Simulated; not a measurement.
Reactions of `CB1N=C1C`.

Computed with an electronic-structure code on PBE0-D4/def2-TZVP structures; ΔE is electronic, products minus reactants. CCSD(T)/CBS is the MP2 limit (def2-TZVPP, def2-QZVPP) plus CCSD(T) − MP2 in def2-TZVPP, frozen cores. Functionals use def2-TZVPP. Each species was taken in one conformer, which may not be the lowest.

```csv
reaction,ωB97X-V (kJ/mol),MP2/CBS(def2) (kJ/mol),CCSD(T)/CBS(def2) (kJ/mol)
`CB1N=C1C` + `BOC[SiH3]` → `CC1=NB1` + `BOC(C)[SiH3]`,41,40,40
`CB1N=C1C` + `FCN[SiH3]` → `CN([SiH3])CF` + `CC1=NB1`,78,82,80
`CB1N=C1C` + `CNN` → `CNNC` + `CB1C=N1`,59,64,60
`CB1N=C1C` + `C=C1N[SiH2]1` → `C=C1[SiH2]N1C` + `CB1C=N1`,49,50,50
```

Largest T1 diagnostic: 0.014, for `BOC[SiH3]`.

Wall-clock times of runs on species here: PBE0-D4/def2-TZVP vibrational analysis (9 runs), 50 s to 2.8 min each. They ran on 2 to 4 threads of various AMD EPYC, Arm Neoverse and Intel Xeon processors (where recorded). Some shared hosts; development build.
